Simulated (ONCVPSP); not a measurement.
# Building the ONCV potential for O (PBE, fully relativistic).

ONCVPSP 4.0.1 was run on this input:

```
# ATOM AND REFERENCE CONFIGURATION
# atsym  z   nc   nv     iexc    psfile
  O 8.00    1    2        4      upf
#
#   n    l    f
    1    0    2.00
    2    0    1.00
    2    1    5.00
#
# PSEUDOPOTENTIAL AND OPTIMIZATION
# lmax
    2
#
#   l,   rc,      ep,       ncon, nbas, qcut
    0    0.80    0.00    4    7    7.20
    1    1.45    0.00    5    9   11.30
    2    1.25    0.26    4    8    8.10
#
# LOCAL POTENTIAL
# lloc, lpopt,  rc(5),   dvloc0
    0    5    0.80    0.00
#
# VANDERBILT-KLEINMAN-BYLANDER PROJECTORs
# l, nproj, debl
    0    0    3.70
    1    2    1.30
    2    2    1.70
#
# MODEL CORE CHARGE
# icmod, fcfact, rcfact
    3    5.50    1.60
#
# LOG DERIVATIVE ANALYSIS
# epsh1, epsh2, depsh
   -2.00    5.00    0.02
#
# OUTPUT GRID
# rlmax, drl
    6.00    0.01
#
# TEST CONFIGURATIONS
# ncnf
    4
# nvcnf
#   n    l    f
    2
    2    0    2.00
    2    1    4.00
#
    2
    2    0    2.00
    2    1    3.00
#
    2
    2    0    2.00
    2    1    2.00
#
    2
    2    0    2.00
    2    1    1.00
#
```

Command:

```bash
oncvpspr.x < O.dat > O.out
```

The program printed (shortened: citation, most of the input echo, consistency checks and plot data are left out):

```
ONCVPSP  (Optimized Norm-Conservinng Vanderbilt PSeudopotential)
relativistic version 4.0.1

#   n    l    f        energy (Ha)
    1    0    2.00    -1.8940829D+01
    2    0    1.00    -8.9740399D-01
    2    1    5.00    -3.4686579D-01    -3.4821648D-01

Reference configufation results
  iterations    20
  all-electron total energy (Ha)   -7.44524362D+01

Begin loop to  construct optimized pseudo wave functions
and semi-local pseudopoentials for all angular momenta

Calculating optimized projector #   1

 for l=   0

    Fraction of norm inside rc  0.274224
    Optimizing pswf for qcut=   7.22 a_B^-1,  ecut=  26.08 Ha
    Residual kinetic energy error=  9.92D-03 Ha

    Energy error per electron        Cutoff
         Ha          eV             Ha
         0.01000     0.27211       25.93
         0.00100     0.02721      128.49
         0.00010     0.00272      180.09
         0.00001     0.00027      209.03

   Wellstate for l =  1  n =  3 kap= -2
     eigenvalue =   0.9531
     asymptotic potential =   1.4531
     half-point radius =  2.8214

Calculating optimized projector #   1

 for l=   1

    Fraction of norm inside rc  0.690266
    Optimizing pswf for qcut=  11.31 a_B^-1,  ecut=  63.94 Ha
    Residual kinetic energy error=  5.03D-08 Ha

    Energy error per electron        Cutoff
         Ha          eV             Ha
         0.01000     0.27211       28.92
         0.00100     0.02721       38.64
         0.00010     0.00272       46.64
         0.00001     0.00027       52.85

Calculating optimized projector #   2

 for l=   1

    Fraction of norm inside rc  0.169870
    Optimizing pswf for qcut=  11.31 a_B^-1,  ecut=  63.94 Ha
    Residual kinetic energy error=  2.36D-07 Ha

    Energy error per electron        Cutoff
         Ha          eV             Ha
         0.01000     0.27211       28.67
         0.00100     0.02721       39.37
         0.00010     0.00272       48.07
         0.00001     0.00027       55.05

   Wellstate for l =  1  n =  3 kap=  1
     eigenvalue =   0.9518

Calculating optimized projector #   1

 for l=   1

    Fraction of norm inside rc  0.691326
    Optimizing pswf for qcut=  11.31 a_B^-1,  ecut=  63.94 Ha
    Residual kinetic energy error=  5.08D-08 Ha

    Energy error per electron        Cutoff
         Ha          eV             Ha
         0.01000     0.27211       28.96
         0.00100     0.02721       38.67
         0.00010     0.00272       46.66
         0.00001     0.00027       52.87

Calculating optimized projector #   2

 for l=   1

    Fraction of norm inside rc  0.169725
    Optimizing pswf for qcut=  11.31 a_B^-1,  ecut=  63.94 Ha
    Residual kinetic energy error=  2.39D-07 Ha

    Energy error per electron        Cutoff
         Ha          eV             Ha
         0.01000     0.27211       28.70
         0.00100     0.02721       39.40
         0.00010     0.00272       48.09
         0.00001     0.00027       55.08

   Wellstate for l =  2  n =  3 kap= -3
     eigenvalue =   0.2600
     asymptotic potential =   0.7600
     half-point radius =  8.4891

   Wellstate for l =  2  n =  4 kap= -3
     eigenvalue =   1.9600
     asymptotic potential =   2.4600
     half-point radius =  3.4440

Calculating optimized projector #   1

 for l=   2

    Fraction of norm inside rc  0.001832
    Optimizing pswf for qcut=   8.09 a_B^-1,  ecut=  32.70 Ha
    Residual kinetic energy error=  2.26D-07 Ha

    Energy error per electron        Cutoff
         Ha          eV             Ha
         0.01000     0.27211        0.94
         0.00100     0.02721        3.56
         0.00010     0.00272       10.33
         0.00001     0.00027       19.40

Calculating optimized projector #   2

 for l=   2

    Fraction of norm inside rc  0.094281
    Optimizing pswf for qcut=   8.09 a_B^-1,  ecut=  32.70 Ha
    Residual kinetic energy error=  3.82D-05 Ha

    Energy error per electron        Cutoff
         Ha          eV             Ha
         0.01000     0.27211       11.61
         0.00100     0.02721       21.06
         0.00010     0.00272       29.52
         0.00001     0.00027       38.66

   Wellstate for l =  2  n =  3 kap=  2
     eigenvalue =   0.2600

   Wellstate for l =  2  n =  4 kap=  2
     eigenvalue =   1.9600

Calculating optimized projector #   1

 for l=   2

    Fraction of norm inside rc  0.001832
    Optimizing pswf for qcut=   8.09 a_B^-1,  ecut=  32.70 Ha
    Residual kinetic energy error=  2.27D-07 Ha

    Energy error per electron        Cutoff
         Ha          eV             Ha
         0.01000     0.27211        0.94
         0.00100     0.02721        3.56
         0.00010     0.00272       10.34
         0.00001     0.00027       19.41

Calculating optimized projector #   2

 for l=   2

    Fraction of norm inside rc  0.094316
    Optimizing pswf for qcut=   8.09 a_B^-1,  ecut=  32.70 Ha
    Residual kinetic energy error=  3.83D-05 Ha

    Energy error per electron        Cutoff
         Ha          eV             Ha
         0.01000     0.27211       11.62
         0.00100     0.02721       21.07
         0.00010     0.00272       29.53
         0.00001     0.00027       38.68

Construct Vanderbilt / Kleinmman-Bylander projectors

B matrix Hermiticity error, ll=  1  kap= -2
   1   2    7.2577D-05

  Orthonormal projector coefficients -1.1268E+01 -1.5194E+00

B matrix Hermiticity error, ll=  1  kap=  1
   1   2    7.2682D-05

  Orthonormal projector coefficients -1.1278E+01 -1.5196E+00

B matrix Hermiticity error, ll=  2  kap= -3
   1   2    2.9583D-06

  Orthonormal projector coefficients -4.4352E+00 -3.5796E+00

B matrix Hermiticity error, ll=  2  kap=  2
   1   2    2.9590D-06

  Orthonormal projector coefficients -4.4352E+00 -3.5200E+00

 Orthonormal scalar projector coefficients, l =  1
 -1.1271E+01 -1.5195E+00 -7.8848E-07 -1.0250E-07

 Orthonormal spin-orbit projector coefficients, l =  1
  7.4116E-03 -1.6413E-03  1.5752E-03 -2.8893E-04

 Orthonormal scalar projector coefficients, l =  2
 -4.4352E+00 -3.5558E+00 -1.4898E-06 -1.3958E-07

 Orthonormal spin-orbit projector coefficients, l =  2
 -2.4239E-02  8.7045E-04 -5.9343E-04  1.1641E-04

Model core correction analysis
  based on d2Exc/dn_idn_j

d2excae - all-electron derivatives

   -4.087652D-02   -3.475816D-02
   -3.475893D-02   -3.343609D-02

d2excps - pseudofunction derivatives with no core correction

   -5.269881D-02   -4.798769D-02
   -4.798897D-02   -4.583574D-02

rms 2nd derivative error    1.268436E-02

rmatch, rhocmatch    0.3789   11.3575

Teter function model core charge with specified parameters

d2excps - pseudofunction derivatives with core correction

   -5.279892D-02   -4.725794D-02
   -4.725972D-02   -4.437846D-02

rms 2nd derivative error    1.198325E-02

Pseudoatom total energy  -15.237274

Diagnostic tests using Vanderbilt-Kleinman-Bylander pseudopotentials
  relativistic with J = L +/- 1/2 projectors

   l  kap   rcore       rmatch      e in        delta e    norm test   slope test

   0  -1   0.8003640   0.8246648  -0.8974040  -0.0000195   0.9999995   0.9999204

   1  -2   1.4557460   1.4999456  -0.3468658  -0.0000045   1.0000363   1.0000523
   1   1   1.4557460   1.4999456  -0.3482165  -0.0000005   1.0000392   1.0000374
   1  -2   1.4557460   1.4999456   0.9531342   0.0000011   1.0001119   1.0001119
   1   1   1.4557460   1.4999456   0.9524073   0.0000014   1.0001114   1.0001114

   2  -3   1.2535339   1.2915939   0.2600000   0.0000068   1.0000455   1.0000455
   2   2   1.2535339   1.2915939   0.2599971   0.0000185   1.0000466   1.0000466
   2  -3   1.2535339   1.2915939   1.9600000   0.0000282   1.0000867   1.0000867
   2   2   1.2535339   1.2915939   1.9599370   0.0000364   1.0000876   1.0000876

Diagnostic tests using Vanderbilt-Kleinman-Bylander pseudopotentials
  relativistic with scalar and spin-orbit non-local projectors

   l  kap   rcore       rmatch      e in        delta e    norm test   slope test

   0  -1   0.8003640   0.8246648  -0.8974040  -0.0000195   0.9999995   0.9999204

   1  -2   1.4557460   1.4999456  -0.3468658  -0.0000044   1.0000363   1.0000525
   1   1   1.4557460   1.4999456  -0.3482165  -0.0000004   1.0000391   1.0000377
   1  -2   1.4557460   1.4999456   0.9531342   0.0000013   1.0001119   1.0001119
   1   1   1.4557460   1.4999456   0.9524073   0.0000015   1.0001114   1.0001114

   2  -3   1.2535339   1.2915939   0.2600000   0.0000078   1.0000455   1.0000455
   2   2   1.2535339   1.2915939   0.2599971   0.0000195   1.0000465   1.0000465
   2  -3   1.2535339   1.2915939   1.9600000   0.0000293   1.0000867   1.0000867
   2   2   1.2535339   1.2915939   1.9599370   0.0000376   1.0000876   1.0000876

Ghost test for J = L + 1/2

 Testing for bound ghosts
   n   l    E NL Schr. Eq   E Basis Diag.   E Cutoff

   2   1       -0.346870       -0.342149    186.22

 Testing for highly-localized positive-energy ghosts
       l    <radius>/rc     E Basis Diag.   E Cutoff

Ghost test for J = L - 1/2

 Testing for bound ghosts
   n   l    E NL Schr. Eq   E Basis Diag.   E Cutoff

   2   1       -0.348217       -0.343535    186.22

 Testing for highly-localized positive-energy ghosts
       l    <radius>/rc     E Basis Diag.   E Cutoff

Test configuration 0

   n   l kap    f        eae           eps        diff
   1   0  -1  2.0000  -18.94082939
   2   0  -1  1.0000   -0.89740399   -0.89742352   -1.95E-05
   2   1  -2  3.3333   -0.34686579   -0.34687028   -4.49E-06
   2   1   1  1.6667   -0.34821648   -0.34821701   -5.29E-07

    Total energies and differences
      AE_ref= -7.44524362E+01  AE_tst= -7.44524362E+01  dif=  0.00E+00
      PS_ref= -1.52372739E+01  PS_tst= -1.52372739E+01  dif= -7.11E-14
      PSP excitation error=  7.11E-14

Test configuration 1

   n   l kap    f        eae           eps        diff
   1   0  -1  2.0000  -18.91426535
   2   0  -1  2.0000   -0.88054739   -0.88074602   -1.99E-04
   2   1  -2  2.6667   -0.33140112   -0.33084035    5.61E-04
   2   1   1  1.3333   -0.33274406   -0.33217494    5.69E-04

    Total energies and differences
      AE_ref= -7.44524362E+01  AE_tst= -7.50018389E+01  dif= -5.49E-01
      PS_ref= -1.52372739E+01  PS_tst= -1.57870680E+01  dif= -5.50E-01
      PSP excitation error=  3.91E-04

Test configuration 2

   n   l kap    f        eae           eps        diff
   1   0  -1  2.0000  -19.60766053
   2   0  -1  2.0000   -1.45757749   -1.45692007    6.57E-04
   2   1  -2  2.0000   -0.89794343   -0.89517853    2.76E-03
   2   1   1  1.0000   -0.89956225   -0.89677380    2.79E-03

    Total energies and differences
      AE_ref= -7.44524362E+01  AE_tst= -7.43980245E+01  dif=  5.44E-02
      PS_ref= -1.52372739E+01  PS_tst= -1.51847094E+01  dif=  5.26E-02
      PSP excitation error=  1.85E-03

Test configuration 3

   n   l kap    f        eae           eps        diff
   1   0  -1  2.0000  -20.49623481
   2   0  -1  2.0000   -2.14413701   -2.14076835    3.37E-03
   2   1  -2  1.3333   -1.58841494   -1.57954706    8.87E-03
   2   1   1  0.6667   -1.59035246   -1.58142623    8.93E-03

    Total energies and differences
      AE_ref= -7.44524362E+01  AE_tst= -7.31637608E+01  dif=  1.29E+00
      PS_ref= -1.52372739E+01  PS_tst= -1.39558249E+01  dif=  1.28E+00
      PSP excitation error=  7.23E-03

Test configuration 4

   n   l kap    f        eae           eps        diff
   1   0  -1  2.0000  -21.56436875
   2   0  -1  2.0000   -2.92115450   -2.91120233    9.95E-03
   2   1  -2  0.6667   -2.38630404   -2.36396860    2.23E-02
   2   1   1  0.3333   -2.38860793   -2.36615055    2.25E-02

    Total energies and differences
      AE_ref= -7.44524362E+01  AE_tst= -7.11841247E+01  dif=  3.27E+00
      PS_ref= -1.52372739E+01  PS_tst= -1.19910249E+01  dif=  3.25E+00
      PSP excitation error=  2.21E-02
```

The run took about 4.2 s on one core of a shared server CPU.
